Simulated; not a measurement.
Molecular dynamics of CH6BFN2O

input.yaml

```yaml
crystal:
  periodic: [false, false, false]
  atoms:
    - { symbol: "N", position_ang: [-0.533311, -1.254701, 0.774533] }
    - { symbol: B, position_ang: [0.658343, -0.490353, 0.594301] }
    - { symbol: O, position_ang: [1.82361, -0.911023, 1.349917] }
    - { symbol: "N", position_ang: [0.596665, 0.69405, -0.357114] }
    - { symbol: C, position_ang: [-0.62707, 0.806418, -1.14974] }
    - { symbol: F, position_ang: [-1.821322, 0.730746, -0.346111] }
    - { symbol: H, position_ang: [-0.681303, -2.018936, 1.44015] }
    - { symbol: H, position_ang: [-1.423594, -0.794827, 0.50954] }
    - { symbol: H, position_ang: [2.593394, -0.363482, 0.980919] }
    - { symbol: H, position_ang: [0.910734, 1.646208, -0.028688] }
    - { symbol: H, position_ang: [-0.69469, -0.0838, -1.903063] }
    - { symbol: H, position_ang: [-0.773943, 1.792263, -1.679525] }
magnetization:
  spin_polarized: true
basis:
  gaussian: { orbitals: STO-3G }
hamiltonian:
  xc: revpbe
md:
  timestep: 1.0
  n_steps: 332
  ensemble: nvt_langevin
  temperature: 2000.0
  initial_velocities: maxwell_boltzmann
  seed: 52878
  friction: 0.01
```

Run as:

```bash
$ dft run input.yaml --threads 1 --pin off --max-ram 2048MiB --backend cpu --events-out ev --progress --plain --runs-dir out
```

It goes on from the last frame of an earlier run, with new velocities.

Output, in part (one step line in 4, the closing report, with atoms numbered from 0):

```
md step     0: t =     0.00 fs  T =  1833.3 K  F+E_penalty+E_count = -9426.36456582 eV  E_kin = 2.843720 eV  (26 SCF iters)
md step     4: t =     4.00 fs  T =  1013.6 K  F+E_penalty+E_count = -9425.44709414 eV  E_kin = 1.572217 eV  (29 SCF iters)
md step     8: t =     8.00 fs  T =   991.2 K  F+E_penalty+E_count = -9424.87633522 eV  E_kin = 1.537451 eV  (30 SCF iters)
md step    12: t =    12.00 fs  T =  1030.1 K  F+E_penalty+E_count = -9425.02605077 eV  E_kin = 1.597790 eV  (28 SCF iters)
md step    16: t =    16.00 fs  T =   915.5 K  F+E_penalty+E_count = -9425.05917335 eV  E_kin = 1.420119 eV  (29 SCF iters)
md step    20: t =    20.00 fs  T =  1202.3 K  F+E_penalty+E_count = -9425.12224426 eV  E_kin = 1.864844 eV  (28 SCF iters)
md step    24: t =    24.00 fs  T =  1547.5 K  F+E_penalty+E_count = -9425.42984026 eV  E_kin = 2.400297 eV  (26 SCF iters)
md step    28: t =    28.00 fs  T =  1401.5 K  F+E_penalty+E_count = -9425.41552815 eV  E_kin = 2.173946 eV  (29 SCF iters)
md step    32: t =    32.00 fs  T =  1611.9 K  F+E_penalty+E_count = -9425.51806229 eV  E_kin = 2.500248 eV  (27 SCF iters)
md step    36: t =    36.00 fs  T =  1401.1 K  F+E_penalty+E_count = -9424.86490612 eV  E_kin = 2.173277 eV  (29 SCF iters)
md step    40: t =    40.00 fs  T =  1417.6 K  F+E_penalty+E_count = -9424.53346798 eV  E_kin = 2.198859 eV  (29 SCF iters)
md step    44: t =    44.00 fs  T =  1404.3 K  F+E_penalty+E_count = -9424.70393927 eV  E_kin = 2.178198 eV  (29 SCF iters)
md step    48: t =    48.00 fs  T =  1589.8 K  F+E_penalty+E_count = -9424.73553341 eV  E_kin = 2.465915 eV  (29 SCF iters)
md step    52: t =    52.00 fs  T =  1772.6 K  F+E_penalty+E_count = -9425.08916748 eV  E_kin = 2.749565 eV  (29 SCF iters)
md step    56: t =    56.00 fs  T =  1849.2 K  F+E_penalty+E_count = -9425.06884579 eV  E_kin = 2.868396 eV  (28 SCF iters)
md step    60: t =    60.00 fs  T =  1870.4 K  F+E_penalty+E_count = -9424.78873956 eV  E_kin = 2.901168 eV  (27 SCF iters)
md step    64: t =    64.00 fs  T =  1698.2 K  F+E_penalty+E_count = -9424.66324723 eV  E_kin = 2.634181 eV  (28 SCF iters)
md step    68: t =    68.00 fs  T =  1295.2 K  F+E_penalty+E_count = -9424.38575551 eV  E_kin = 2.009061 eV  (29 SCF iters)
md step    72: t =    72.00 fs  T =  1169.9 K  F+E_penalty+E_count = -9424.13999058 eV  E_kin = 1.814705 eV  (30 SCF iters)
md step    76: t =    76.00 fs  T =  1036.7 K  F+E_penalty+E_count = -9423.65547013 eV  E_kin = 1.608111 eV  (28 SCF iters)
md step    80: t =    80.00 fs  T =  1638.5 K  F+E_penalty+E_count = -9424.49128368 eV  E_kin = 2.541495 eV  (26 SCF iters)
md step    84: t =    84.00 fs  T =  1474.8 K  F+E_penalty+E_count = -9424.45683069 eV  E_kin = 2.287627 eV  (28 SCF iters)
md step    88: t =    88.00 fs  T =  1410.9 K  F+E_penalty+E_count = -9424.36075347 eV  E_kin = 2.188405 eV  (27 SCF iters)
md step    92: t =    92.00 fs  T =  1424.3 K  F+E_penalty+E_count = -9424.24571030 eV  E_kin = 2.209220 eV  (27 SCF iters)
md step    96: t =    96.00 fs  T =  1579.0 K  F+E_penalty+E_count = -9424.28520013 eV  E_kin = 2.449231 eV  (27 SCF iters)
md step   100: t =   100.00 fs  T =  1556.7 K  F+E_penalty+E_count = -9424.17856446 eV  E_kin = 2.414700 eV  (27 SCF iters)
md step   104: t =   104.00 fs  T =  1562.0 K  F+E_penalty+E_count = -9424.52611058 eV  E_kin = 2.422855 eV  (28 SCF iters)
md step   108: t =   108.00 fs  T =  1498.0 K  F+E_penalty+E_count = -9424.45413193 eV  E_kin = 2.323567 eV  (27 SCF iters)
md step   112: t =   112.00 fs  T =  1628.9 K  F+E_penalty+E_count = -9424.54233436 eV  E_kin = 2.526588 eV  (28 SCF iters)
md step   116: t =   116.00 fs  T =  1712.1 K  F+E_penalty+E_count = -9424.67519435 eV  E_kin = 2.655625 eV  (27 SCF iters)
md step   120: t =   120.00 fs  T =  1494.8 K  F+E_penalty+E_count = -9423.16315992 eV  E_kin = 2.318658 eV  (30 SCF iters)
md step   124: t =   124.00 fs  T =  1955.7 K  F+E_penalty+E_count = -9424.50850532 eV  E_kin = 3.033467 eV  (26 SCF iters)
md step   128: t =   128.00 fs  T =  2088.3 K  F+E_penalty+E_count = -9424.30967390 eV  E_kin = 3.239277 eV  (27 SCF iters)
md step   132: t =   132.00 fs  T =  1341.7 K  F+E_penalty+E_count = -9423.11866548 eV  E_kin = 2.081210 eV  (28 SCF iters)
md step   136: t =   136.00 fs  T =  1753.8 K  F+E_penalty+E_count = -9423.94480039 eV  E_kin = 2.720426 eV  (26 SCF iters)
md step   140: t =   140.00 fs  T =  1439.8 K  F+E_penalty+E_count = -9424.06313350 eV  E_kin = 2.233251 eV  (29 SCF iters)
md step   144: t =   144.00 fs  T =  1488.6 K  F+E_penalty+E_count = -9424.48001195 eV  E_kin = 2.309028 eV  (28 SCF iters)
md step   148: t =   148.00 fs  T =  1469.5 K  F+E_penalty+E_count = -9424.53058735 eV  E_kin = 2.279418 eV  (27 SCF iters)
md step   152: t =   152.00 fs  T =  1601.0 K  F+E_penalty+E_count = -9424.76287920 eV  E_kin = 2.483414 eV  (26 SCF iters)
md step   156: t =   156.00 fs  T =  1572.1 K  F+E_penalty+E_count = -9424.66856010 eV  E_kin = 2.438498 eV  (27 SCF iters)
md step   160: t =   160.00 fs  T =  1204.7 K  F+E_penalty+E_count = -9424.10951929 eV  E_kin = 1.868706 eV  (29 SCF iters)
md step   164: t =   164.00 fs  T =  1333.3 K  F+E_penalty+E_count = -9424.12042720 eV  E_kin = 2.068165 eV  (28 SCF iters)
md step   168: t =   168.00 fs  T =  1731.3 K  F+E_penalty+E_count = -9424.82201198 eV  E_kin = 2.685509 eV  (28 SCF iters)
md step   172: t =   172.00 fs  T =  1493.2 K  F+E_penalty+E_count = -9424.71087085 eV  E_kin = 2.316160 eV  (27 SCF iters)
md step   176: t =   176.00 fs  T =  1658.0 K  F+E_penalty+E_count = -9424.88931167 eV  E_kin = 2.571786 eV  (27 SCF iters)
md step   180: t =   180.00 fs  T =  1547.5 K  F+E_penalty+E_count = -9424.48254591 eV  E_kin = 2.400281 eV  (28 SCF iters)
md step   184: t =   184.00 fs  T =  1362.2 K  F+E_penalty+E_count = -9424.44670486 eV  E_kin = 2.112918 eV  (29 SCF iters)
md step   188: t =   188.00 fs  T =  1672.5 K  F+E_penalty+E_count = -9425.02526795 eV  E_kin = 2.594291 eV  (28 SCF iters)
md step   192: t =   192.00 fs  T =  1724.8 K  F+E_penalty+E_count = -9424.82558097 eV  E_kin = 2.675323 eV  (27 SCF iters)
md step   196: t =   196.00 fs  T =  1380.3 K  F+E_penalty+E_count = -9424.48813440 eV  E_kin = 2.141028 eV  (29 SCF iters)
md step   200: t =   200.00 fs  T =  1584.7 K  F+E_penalty+E_count = -9424.80120779 eV  E_kin = 2.458043 eV  (28 SCF iters)
md step   204: t =   204.00 fs  T =  1700.5 K  F+E_penalty+E_count = -9424.75542301 eV  E_kin = 2.637616 eV  (28 SCF iters)
md step   208: t =   208.00 fs  T =  1269.6 K  F+E_penalty+E_count = -9424.13767310 eV  E_kin = 1.969360 eV  (27 SCF iters)
md step   212: t =   212.00 fs  T =  1185.5 K  F+E_penalty+E_count = -9423.98922341 eV  E_kin = 1.838778 eV  (30 SCF iters)
md step   216: t =   216.00 fs  T =  1469.9 K  F+E_penalty+E_count = -9424.40305948 eV  E_kin = 2.280062 eV  (29 SCF iters)
md step   220: t =   220.00 fs  T =  2066.1 K  F+E_penalty+E_count = -9424.89410056 eV  E_kin = 3.204808 eV  (29 SCF iters)
md step   224: t =   224.00 fs  T =  1767.2 K  F+E_penalty+E_count = -9424.25507242 eV  E_kin = 2.741189 eV  (27 SCF iters)
md step   228: t =   228.00 fs  T =  1444.1 K  F+E_penalty+E_count = -9423.74902370 eV  E_kin = 2.239953 eV  (28 SCF iters)
md step   232: t =   232.00 fs  T =  1986.3 K  F+E_penalty+E_count = -9424.25956299 eV  E_kin = 3.080943 eV  (29 SCF iters)
md step   236: t =   236.00 fs  T =  2097.8 K  F+E_penalty+E_count = -9424.04478482 eV  E_kin = 3.253998 eV  (29 SCF iters)
md step   240: t =   240.00 fs  T =  1769.4 K  F+E_penalty+E_count = -9423.65016742 eV  E_kin = 2.744558 eV  (28 SCF iters)
md step   244: t =   244.00 fs  T =  1234.3 K  F+E_penalty+E_count = -9422.94523928 eV  E_kin = 1.914498 eV  (30 SCF iters)
md step   248: t =   248.00 fs  T =  1120.6 K  F+E_penalty+E_count = -9422.87188200 eV  E_kin = 1.738178 eV  (30 SCF iters)
md step   252: t =   252.00 fs  T =  2107.1 K  F+E_penalty+E_count = -9423.95130650 eV  E_kin = 3.268392 eV  (29 SCF iters)
md step   256: t =   256.00 fs  T =  2164.4 K  F+E_penalty+E_count = -9424.22850392 eV  E_kin = 3.357195 eV  (27 SCF iters)
md step   260: t =   260.00 fs  T =  1966.5 K  F+E_penalty+E_count = -9424.21212289 eV  E_kin = 3.050253 eV  (27 SCF iters)
md step   264: t =   264.00 fs  T =  1720.9 K  F+E_penalty+E_count = -9423.68216142 eV  E_kin = 2.669304 eV  (28 SCF iters)
md step   268: t =   268.00 fs  T =  2035.1 K  F+E_penalty+E_count = -9423.78405614 eV  E_kin = 3.156710 eV  (27 SCF iters)
md step   272: t =   272.00 fs  T =  2262.4 K  F+E_penalty+E_count = -9424.00231786 eV  E_kin = 3.509225 eV  (27 SCF iters)
md step   276: t =   276.00 fs  T =  1878.2 K  F+E_penalty+E_count = -9423.55665125 eV  E_kin = 2.913332 eV  (28 SCF iters)
md step   280: t =   280.00 fs  T =  1839.3 K  F+E_penalty+E_count = -9423.26906137 eV  E_kin = 2.853019 eV  (28 SCF iters)
md step   284: t =   284.00 fs  T =  2282.0 K  F+E_penalty+E_count = -9423.88694195 eV  E_kin = 3.539658 eV  (30 SCF iters)
md step   288: t =   288.00 fs  T =  2287.0 K  F+E_penalty+E_count = -9423.66703449 eV  E_kin = 3.547432 eV  (30 SCF iters)
md step   292: t =   292.00 fs  T =  2181.2 K  F+E_penalty+E_count = -9423.42095618 eV  E_kin = 3.383301 eV  (29 SCF iters)
md step   296: t =   296.00 fs  T =  2405.1 K  F+E_penalty+E_count = -9423.74465225 eV  E_kin = 3.730621 eV  (28 SCF iters)
md step   300: t =   300.00 fs  T =  1901.2 K  F+E_penalty+E_count = -9423.21802691 eV  E_kin = 2.949063 eV  (28 SCF iters)
md step   304: t =   304.00 fs  T =  1789.2 K  F+E_penalty+E_count = -9422.69527647 eV  E_kin = 2.775229 eV  (27 SCF iters)
md step   308: t =   308.00 fs  T =  2050.8 K  F+E_penalty+E_count = -9423.12818432 eV  E_kin = 3.181104 eV  (27 SCF iters)
md step   312: t =   312.00 fs  T =  1573.7 K  F+E_penalty+E_count = -9422.86917799 eV  E_kin = 2.441045 eV  (29 SCF iters)
md step   316: t =   316.00 fs  T =  1773.8 K  F+E_penalty+E_count = -9423.11155885 eV  E_kin = 2.751448 eV  (30 SCF iters)
md step   320: t =   320.00 fs  T =  2032.3 K  F+E_penalty+E_count = -9423.67270121 eV  E_kin = 3.152265 eV  (29 SCF iters)
md step   324: t =   324.00 fs  T =  2121.2 K  F+E_penalty+E_count = -9424.21311520 eV  E_kin = 3.290229 eV  (27 SCF iters)
md step   328: t =   328.00 fs  T =  2428.8 K  F+E_penalty+E_count = -9424.32085093 eV  E_kin = 3.767394 eV  (28 SCF iters)
md step   332: t =   332.00 fs  T =  1794.2 K  F+E_penalty+E_count = -9423.58326795 eV  E_kin = 2.783030 eV  (28 SCF iters)
Total energy: -9423.58329772 eV, -346.3102986571 hartree
Atom 0 at    -0.318822    -2.132891     1.612869 Å, force    -3.849679     2.534236    -1.709545 eV/Å
Atom 1 at     0.369704    -0.790100     1.390976 Å, force    -1.111793    -1.256211     1.800890 eV/Å
Atom 2 at     1.653520    -0.615212     1.957066 Å, force    -0.189982    -0.227766    -0.541994 eV/Å
Atom 3 at    -0.515127     0.228121     0.856527 Å, force    -1.395182     0.875749    -2.554339 eV/Å
Atom 4 at    -1.211450     1.423560     1.572549 Å, force     9.884928     0.430624    -3.406135 eV/Å
Atom 5 at    -2.435441     1.349480     1.922010 Å, force    -7.629821    -0.599636     0.607275 eV/Å
Atom 6 at    -0.210767    -2.569235     2.528102 Å, force     0.953121    -1.164964     1.783718 eV/Å
Atom 7 at    -1.503641    -1.906124     1.622338 Å, force     4.270154    -0.792914    -0.301593 eV/Å
Atom 8 at     2.101327     0.261408     1.612444 Å, force    -0.718502    -0.294912     0.065988 eV/Å
Atom 9 at    -0.849593     0.233408    -0.196612 Å, force     0.767884    -0.431830     2.087495 eV/Å
Atom 10 at    -0.859271     2.160066     0.593670 Å, force    -1.780688    -0.011332     3.444167 eV/Å
Atom 11 at    -0.662265     1.489707     2.598733 Å, force     0.799561     0.938956    -1.275926 eV/Å
Dipole moment:    -0.039784     0.339106     0.026263 e Å
```

The run went to its last step. A run of 0.33 ps of so small a system gives no equilibrium averages. Limits of this set-up: minimal basis.

The same pairs are bonded in the first frame and the last. Pairs count as bonded within 1.25 times the sum of covalent radii (0.12 Å more for H–H).

Last frame:

```xyz
12
Properties=species:S:1:pos:R:3
N -0.319 -2.133 1.613
B 0.370 -0.790 1.391
O 1.653 -0.615 1.957
N -0.515 0.228 0.857
C -1.211 1.424 1.573
F -2.435 1.349 1.922
H -0.211 -2.569 2.528
H -1.504 -1.906 1.622
H 2.101 0.261 1.612
H -0.850 0.233 -0.197
H -0.859 2.160 0.594
H -0.662 1.490 2.599
```

The run took 17 min on 1 thread of Arm Neoverse V2, on a shared host, peak memory 0.12 GiB.
